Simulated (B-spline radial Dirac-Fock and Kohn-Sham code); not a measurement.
**Core and valence levels of U³⁹⁺**

System: the U³⁹⁺ ion, [Kr] 4d10 4f7; nuclear rms radius 5.8571 fm (A = 238).

Method: Dirac-Fock ΔSCF + Breit + QED. Computed with a radial finite-basis atomic code. No correlation. Energies are counted from the vacuum level.

All terms are in eV, carry their sign (relaxation lowers the binding energy) and add up to the binding energy; ⟨r⟩ is the mean radius of the orbital in the initial state.

```csv
subshell,−ε (Koopmans),relaxation,Gaunt,retardation,self-energy,vacuum polarisation,binding energy,⟨r⟩ (bohr)
K (1s),117951.4,-80.61,-531.12,51.25,-341.36,85.17,117134.8,0.014
L1 (2s),23436.8,-39.55,-65.41,5.13,-55.84,13.42,23294.5,0.057
L2 (2p1/2),22629.0,-45.20,-109.94,10.61,-4.93,1.57,22481.1,0.046
L3 (2p3/2),18795.8,-39.32,-70.13,16.63,-5.17,-0.39,18697.4,0.056
M1 (3s),7095.3,-15.21,-13.68,1.11,-13.26,3.17,7057.4,0.147
M2 (3p1/2),6730.6,-16.56,-22.56,1.83,-1.55,0.42,6692.2,0.138
M3 (3p3/2),5830.7,-13.98,-14.17,3.48,-1.43,-0.11,5804.5,0.156
M4 (3d3/2),5258.9,-16.98,-10.41,1.03,0.78,-0.13,5233.2,0.134
M5 (3d5/2),5077.5,-16.09,-7.51,1.12,0.32,-0.12,5055.2,0.140
N1 (4s),2838.8,-3.02,-3.94,0.37,-3.85,0.92,2829.3,0.310
N2 (4p1/2),2672.4,-3.19,-6.28,0.55,-0.43,0.12,2663.1,0.307
N3 (4p3/2),2412.7,-2.47,-3.85,1.02,-0.41,-0.03,2406.9,0.337
N4 (4d3/2),2146.9,-2.77,-2.58,0.29,0.20,-0.04,2142.0,0.328
N5 (4d5/2),2096.7,-2.53,-1.80,0.33,0.08,-0.03,2092.7,0.337
"N6,7 (4f)",1766.8,-3.10,-0.46,0.07,0.15,-0.02,1763.5,0.316
```

For the deepest level, K (1s), the Breit terms make up -0.410 % of the binding energy, QED -0.219 % and orbital relaxation -0.069 %.

Going to the tabulated ground configuration of the next ion removes an electron from N6,7 (4f), computed at 1763.5 eV. NIST lists 1750 ± 90 eV as the ionisation energy of this species (theoretical), -13.48 eV from the computed value, within the stated uncertainty.
